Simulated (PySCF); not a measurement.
The complex V(CH3)3 (charge 0) contains V(III), shell d2. The structure is a PBE0-D3(BJ)/def2-TZVP geometry optimised for multiplicity 3; coordination trigonal planar, point group Cs, metal–donor distances 2.04 Å.

Method (PySCF 2.14, density fitting): CASSCF(2,5) with orbitals averaged over all microstates of the shell, strongly contracted NEVPT2 on the averaged canonical orbitals; basis x2c-TZVPall on the metal, x2c-SVPall elsewhere; spin-free X2C; gas phase; spin-orbit coupling by state interaction with the mean-field operator over all roots.

CASSCF energies above the lowest CASSCF root:

```json
{"state": "3A''", "CASSCF / cm⁻¹": "0"}
{"state": "3A''", "CASSCF / cm⁻¹": "1556"}
{"state": "3A'", "CASSCF / cm⁻¹": "2015"}
{"state": "1A'", "CASSCF / cm⁻¹": "11626"}
{"state": "3A'", "CASSCF / cm⁻¹": "11922"}
{"state": "1A''", "CASSCF / cm⁻¹": "12141"}
{"state": "1A'", "CASSCF / cm⁻¹": "12413"}
{"state": "1A''", "CASSCF / cm⁻¹": "12670"}
{"state": "1A'", "CASSCF / cm⁻¹": "12972"}
{"state": "3A''", "CASSCF / cm⁻¹": "13132"}
{"state": "3A''", "CASSCF / cm⁻¹": "13801"}
{"state": "3A'", "CASSCF / cm⁻¹": "14274"}
{"state": "3A'", "CASSCF / cm⁻¹": "20868"}
{"state": "3A''", "CASSCF / cm⁻¹": "21021"}
{"state": "1A'", "CASSCF / cm⁻¹": "22646"}
{"state": "1A'", "CASSCF / cm⁻¹": "24678"}
{"state": "1A''", "CASSCF / cm⁻¹": "25222"}
{"state": "1A'", "CASSCF / cm⁻¹": "25429"}
{"state": "1A''", "CASSCF / cm⁻¹": "25845"}
{"state": "1A''", "CASSCF / cm⁻¹": "29057"}
{"state": "1A'", "CASSCF / cm⁻¹": "30630"}
{"state": "3A''", "CASSCF / cm⁻¹": "39342"}
```

Q: How does dynamic correlation (SC-NEVPT2) move these states?

A: 
```tsv
state	NEVPT2 / cm⁻¹	shift / cm⁻¹
3A''	0	0
3A''	899	-657
3A'	1537	-478
1A'	8810	-2816
3A'	12707	+785
1A''	9774	-2367
1A'	10358	-2055
1A''	10809	-1860
1A'	10928	-2044
3A''	14007	+875
3A''	15395	+1594
3A'	15738	+1465
3A'	19931	-938
3A''	20267	-754
1A'	19580	-3066
1A'	23350	-1327
1A''	24477	-745
1A'	24968	-461
1A''	24878	-967
1A''	28367	-690
1A'	29715	-915
3A''	39441	+99
```

An active orbital has only 0.74 squared overlap with the free ion's shell, so the metal shell alone is a small active space here. NEVPT2 on the d shell alone tends to put d–d bands too high for such charged or covalently bound ions.

Timing: the PySCF run behind this (13 atoms in its input) took 7.5 s of wall time on one thread of Arm Neoverse V2, with a peak memory of 0.37 GiB. The host was shared with other jobs, which can slow a run.
